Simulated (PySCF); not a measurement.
Geometry:
| atom | x (Å) | y (Å) | z (Å) |
| --- | --- | --- | --- |
| Sn1 | 0.282 | -0.026 | -0.331 |
| C2 | 0.272 | -0.040 | 1.846 |
| C3 | -1.124 | 0.074 | 2.438 |
| H4 | 0.917 | 0.791 | 2.170 |
| H5 | 0.768 | -0.972 | 2.162 |
| H6 | -1.096 | 0.069 | 3.540 |
| H7 | -1.624 | 1.008 | 2.132 |
| H8 | -1.773 | -0.760 | 2.125 |
| Si9 | 2.686 | -0.044 | -1.239 |
| H10 | 3.395 | -1.304 | -0.856 |
| H11 | 3.466 | 1.115 | -0.702 |
| H12 | 2.668 | 0.050 | -2.732 |
| Si13 | -0.910 | 2.103 | -1.149 |
| H14 | -0.433 | 3.293 | -0.375 |
| H15 | -2.391 | 1.991 | -0.970 |
| H16 | -0.624 | 2.339 | -2.598 |
| Si17 | -0.965 | -2.098 | -1.207 |
| H18 | -0.435 | -3.335 | -0.553 |
| H19 | -0.786 | -2.233 | -2.686 |
| H20 | -2.431 | -2.008 | -0.916 |

Geometry: PBE0-D3(BJ)/def2-SVP; GIAO shifts from PySCF 2.14, gas phase, scalar relativity only through the core potential, averaged over equivalent atoms.

At PBE0/pcSseg-1 (def2-TZVP on Sn) (226 basis functions, 88 s wall time on 1 thread of an Intel Xeon, shared host):
| atoms | δ (ppm) |
| --- | --- |
| C3 | 15.7 |
| C2 | 8.8 |
| H10/H11/H12/H14/H15/H16/H18/H19/H20 | 3.64 |
| H6/H7/H8 | 1.31 |
| H4/H5 | 1.11 |
| Si9/Si13/Si17 | -106.1 |

Chemical shifts δ = σref − σ; ¹³C (σ = 184.41 ppm) and ¹H (σ = 31.27 ppm) and ²⁹Si (σ = 351.99 ppm) against TMS, all at this level.

**Question.** Predict the values at B3LYP/pcSseg-1 (def2-TZVP on Sn) on the same geometry.

**Answer.** 
```json
{"atoms": "C3", "δ at B3LYP/pcSseg-1 (def2-TZVP on Sn)": "16.4", "change": "+0.7"}
{"atoms": "C2", "δ at B3LYP/pcSseg-1 (def2-TZVP on Sn)": "10.7", "change": "+1.9"}
{"atoms": "H10/H11/H12/H14/H15/H16/H18/H19/H20", "δ at B3LYP/pcSseg-1 (def2-TZVP on Sn)": "3.57", "change": "-0.07"}
{"atoms": "H6/H7/H8", "δ at B3LYP/pcSseg-1 (def2-TZVP on Sn)": "1.34", "change": "+0.03"}
{"atoms": "H4/H5", "δ at B3LYP/pcSseg-1 (def2-TZVP on Sn)": "1.15", "change": "+0.04"}
{"atoms": "Si9/Si13/Si17", "δ at B3LYP/pcSseg-1 (def2-TZVP on Sn)": "-104.2", "change": "+1.9"}
```

Chemical shifts δ = σref − σ; ¹³C (179.24 ppm) and ¹H (31.38 ppm) and ²⁹Si (337.86 ppm) vs TMS, all at this level.

The largest change is at C2 (carbon bonded to C, Sn, 2 H). Cost: 226 basis functions, 71 s wall time on 1 thread of an Intel Xeon, shared host.

Sn is described by an effective core potential, so it has no shielding of its own here; spin–orbit effects on the atoms bonded to it, which can be large, are absent, and the values of these neighbours are rough.
